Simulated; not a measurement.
Reaction (substitution at a C–N bond): `N/C=[CH]\[InH2]` + H₂S → `S/C=[CH]\[InH2]` + NH₃

Computed with an electronic-structure code on PBE0-D4/def2-TZVP structures; ΔE is electronic, products minus reactants. CCSD(T)/CBS is the MP2 limit (def2-TZVPP, def2-QZVPP) plus CCSD(T) − MP2 in def2-TZVPP, frozen cores. This one scheme is used for every species. Double bonds are as drawn, so ΔE can hold a change between cis and trans. Functionals use def2-TZVPP. B3LYP here is the variant with VWN-RPA as its local correlation; programs differ in this. def2 core potentials past Kr. For In outer-core shells are correlated without core-valence functions, which leaves a few kJ/mol of doubt a bond. One conformer a species, not always the lowest.

```csv
level,ΔE (kJ/mol),difference from CCSD(T)/CBS
B3LYP-D4,8.7,8.1
ωB97M-V,8.8,8.2
PBE-QIDH,7.6,7.0
PBE,9.2,8.6
BHLYP,14.7,14.1
CCSD/def2-SVP,21.2,20.6
CCSD(T)/def2-SVP,19.5,18.9
MP2/def2-TZVPP,0.9,0.3
CCSD(T)/def2-TZVPP,3.4,2.8
MP2/CBS(def2),-2.0,-2.6
CCSD(T)/CBS,0.6,0
```

Largest T1 diagnostic among the species: 0.014.

From BLYP to BHLYP (50 % exact exchange), in def2-TZVPP and without D4, ΔE moves by +4.3 kJ/mol. The D4 term adds −3.7 kJ/mol with B3LYP and −1.9 kJ/mol with PBE0; it sums over pairs of atoms, weighted by their polarisabilities, and B3LYP, whose exchange is more repulsive, gets the larger term. In def2-TZVPP, CCSD(T) changes the Hartree–Fock value by −14.2 kJ/mol (the triples alone add −2.7 kJ/mol) and MP2 changes it by −16.8 kJ/mol.

CCSD(T)/CBS has its own doubt, a few kJ/mol and more with outer-core shells, so smaller differences from it don't rank the levels.

Wall-clock times of runs on species here (3 to 10 atoms): PBE0-D4/def2-TZVPP single point (4 runs), 0.25 to 2.6 s each; B97M-V/def2-TZVPP single point (4 runs), 0.55 to 9.5 s each; PBE0-D4/def2-TZVP relaxation (4 runs), 0.6 to 32 s each; PBE0-D4/def2-TZVP vibrational analysis (4 runs), 2.9 s to 2.1 min each. They ran on 2 to 4 threads of various AMD EPYC, Arm Neoverse and Intel Xeon processors (where recorded). Some hosts were shared, and the program was a development build.
